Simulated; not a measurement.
The gadolinium ion Gd11+, configuration [Kr] 4d10 4f5 5s2 (the NIST ground configuration). Method: scalar-relativistic Kohn-Sham, PBE, spin-unpolarised, spherical densities, point nucleus; computed with a radial shooting solver on a logarithmic mesh with Libxc functionals.

X-ray form factor f0, the Fourier transform of the density (f0(0) = 53):

sin(theta)/lambda (1/angstrom),f0 (electrons)
0.05,52.732
0.1,51.945
0.15,50.690
0.2,49.040
0.25,47.086
0.3,44.924
0.4,40.327
0.5,35.821
0.6,31.741
0.8,25.277
1,20.914
1.25,17.500
1.5,15.232
2,11.587

Time and hardware: the run behind this needed 0.14 s on one thread (processor not recorded).
